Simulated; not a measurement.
Task: The mean radii <r> (bohr) of the occupied orbitals of an atom or ion are listed with their occupations. All-electron calculation, Dirac Kohn-Sham, PBE, spin-unpolarised, spherical densities, point nucleus. Program: a radial shooting solver on a logarithmic mesh with Libxc functionals.

orbital      occ.      <r>
1s1/2           2  0.01409
2s1/2           2  0.05841
2p1/2           2  0.04745
2p3/2           4  0.05741
3s1/2           2   0.1520
3p1/2           2   0.1430
3p3/2           4   0.1610
3d3/2           4   0.1390
3d5/2           6   0.1443
4s1/2           2   0.3314
4p1/2           2   0.3303
4p3/2           4   0.3663
4d3/2           4   0.3643
4d5/2           6   0.3753
4f5/2           6   0.3677
4f7/2           8   0.3732
5s1/2           2   0.6983
5p1/2           2   0.7293
5p3/2           4   0.8088
5d3/2           4   0.9168
5d5/2           6   0.9457
6s1/2           2    1.547
6p1/2           2    1.725
6p3/2           4    1.935
5f5/2    0.428571    1.575
5f7/2    0.571429    1.612
7f5/2    0.428571    10.50
7f7/2    0.571429    10.52

Name the element and its charge. Open shells, if any, are shared by 2j + 1.

Result: Z = 90, thorium, charge +2: Th2+ in [Rn] 5f1 7f1. The 1s radius gives Z: for a bare nucleus <r> = (2 gamma + 1)/(2Z) with gamma = sqrt(1 - (Z/c)^2), 0.01393 bohr for Z = 90, and screening makes it slightly larger (0.01409 here). The occupations add up to 88, and the charge is Z minus that.

Cost: the calculation behind this took 0.24 s (wall time) on one thread (processor not recorded).
